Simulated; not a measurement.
Gas-phase electronic energies from the program, PBE0-D4/def2-TZVP geometries. CCSD(T)/CBS is the MP2 limit (def2-TZVPP, def2-QZVPP) plus CCSD(T) − MP2 in def2-TZVPP, frozen cores. This one scheme is used for every species. DFT in def2-TZVPP. HSE06 is defined as in plane-wave codes. def2 core potentials past Kr. For In outer-core shells are correlated without core-valence functions, which leaves a few kJ/mol of doubt a bond. Each species was taken in one conformer, which may not be the lowest.

Consider the ligand exchange at the In–S bond: `C[S][In]([F])[F]` + HCl → `[F][In]([F])[Cl]` + CH₃SH.

```
             level  ΔE (kJ/mol)  difference from CCSD(T)/CBS
       LDA (SPW92)         -2.7                          9.3
          HSE06-D4        -12.0                          0.0
            B2PLYP        -15.9                         -3.9
               PBE        -10.2                          1.8
            revPBE        -12.9                         -0.9
              BLYP        -14.1                         -2.1
            r2SCAN        -13.6                         -1.6
           r2SCANh        -14.7                         -2.7
           r2SCAN0        -16.3                         -4.3
             BHLYP        -23.0                        -11.0
RPA@PBE/def2-TZVPP        -13.5                         -1.5
     HF/def2-TZVPP        -35.9                        -23.9
    MP2/def2-TZVPP        -10.5                          1.5
SCS-MP2/def2-QZVPP        -15.0                         -3.0
     MP2/CBS(def2)         -9.1                          2.9
    CCSD/CBS(def2)        -14.9                         -2.9
       CCSD(T)/CBS        -12.0                            0
```

Largest T1 diagnostic among the species: 0.016.

From BLYP to BHLYP (50 % exact exchange), in def2-TZVPP and without D4, ΔE moves by −8.9 kJ/mol. The D4 term adds +4.9 kJ/mol with B3LYP and +2.8 kJ/mol with PBE0; it sums over pairs of atoms, weighted by their polarisabilities, and B3LYP, whose exchange is more repulsive, gets the larger term. Leaving LDA and LC-ωPBE aside and taking each functional with its dispersion term where it has one, the values, not all of them listed here, spread over 11.8 kJ/mol, from ωB97X-V to PBE-D4. LDA lies +7.5 kJ/mol from PBE without D4.

B3LYP here is the variant with VWN-RPA as its local correlation; programs differ in this.

CCSD(T)/CBS has its own doubt, a few kJ/mol and more with outer-core shells, so smaller differences from it don't rank the levels.

Wall times of runs on species here (2 to 8 atoms): PBE-D4/def2-TZVPP single point (4 runs), 0.25 to 2.5 s each on 2 to 4 threads; LC-wPBE/def2-TZVPP single point (2 runs), 0.4 to 2.5 s each on 4 threads; wB97X-V/def2-TZVPP single point (4 runs), 0.6 to 8 s each on 2 to 4 threads; PBE0-D4/def2-TZVP relaxation (4 runs), 0.65 to 60 s each on 2 to 4 threads; MP2/def2-QZVPP single point (2 runs), 6.5 to 17 s each on 2 to 4 threads; PBE0-D4/def2-TZVP vibrational analysis (4 runs), 1.5 s to 2.1 min each on 2 to 4 threads. They ran on Arm Neoverse V1 or Intel Xeon 6975P-C (where recorded). Some hosts were shared, and the program was a development build.
